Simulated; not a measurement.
Reactions of BGeH9Si2, SMILES `[BH2][GeH2][SiH2][SiH3]`.

Calculated with an electronic-structure code (gas phase, PBE0-D4/def2-TZVP geometries, no zero-point term in ΔE). CBS: MP2 limit from def2 TZ/QZ plus the TZ coupled-cluster correction, frozen cores. This one scheme is used for every species. DFT in def2-TZVPP. For Ge outer-core shells are correlated without core-valence functions, which leaves a few kJ/mol of doubt a bond. Scalar relativity is left out up to krypton. Each species was taken in one conformer, which may not be the lowest.

| reaction | PBE-D4 (kJ/mol) | r2SCAN-D4 (kJ/mol) | CCSD(T)/CBS(def2) (kJ/mol) |
| --- | --- | --- | --- |
| `[BH2][GeH2][SiH2][SiH3]` + `OC1=CC1` → `[SiH3]OC1=CC1` + `[BH2][GeH2][SiH3]` | -49 | -66 | -74 |
| `[BH2][GeH2][SiH2][SiH3]` + `F[SiH3]` → `[BH2][GeH2][SiH3]` + `F[SiH2][SiH3]` | 13 | 14 | 16 |
| `[BH2][GeH2][SiH2][SiH3]` + `[CH3][Al]([CH3])[NH2]` → `B[NH][Al]([CH3])[CH3]` + `[SiH3][SiH2][GeH3]` | -135 | -139 | -134 |
| `[BH2][GeH2][SiH2][SiH3]` + `CC(O)F` → `[BH2][GeH2][OH]` + `CC(F)[SiH2][SiH3]` | 16 | 11 | 2 |
| `[BH2][GeH2][SiH2][SiH3]` + `OCS` → `[BH2][GeH2][SiH3]` + `[SiH3]OCS` | -58 | -74 | -79 |
| `[BH2][GeH2][SiH2][SiH3]` + `[SiH3][SiH2][GeH2][SiH2][SiH3]` → `[SiH3][SiH2][GeH2][GeH2][SiH2][SiH3]` + `B[SiH2][SiH3]` | -9 | -7 | -6 |
| `[BH2][GeH2][SiH2][SiH3]` + `C=C(O)[SiH3]` → `BOC(=C)[SiH3]` + `[SiH3][SiH2][GeH3]` | -140 | -145 | -145 |
| `[BH2][GeH2][SiH2][SiH3]` + `C=C(O)[SiH3]` → `C=C([SiH3])[SiH2][SiH3]` + `[BH2][GeH2][OH]` | -37 | -48 | -64 |
| `[BH2][GeH2][SiH2][SiH3]` + `C=O` → `[BH2][GeH2][CH]=O` + `[SiH3][SiH3]` | 48 | 46 | 54 |

Largest T1 diagnostic: 0.016, for `[BH2][GeH2][CH]=O`.

Wall times of runs on species here (4 to 20 atoms): PBE-D4/def2-TZVPP single point (23 runs), 0.4 to 11 s each on 2 to 6 threads, plus one NVIDIA H100 GPU for 3 of the runs; PBE0-D4/def2-TZVP vibrational analysis (15 runs), 4 s to 3.9 min each on 2 to 4 threads. They ran on various AMD EPYC, Arm Neoverse and Intel Xeon processors (where recorded). Some hosts and some GPUs were shared with other jobs. The program was a development build.
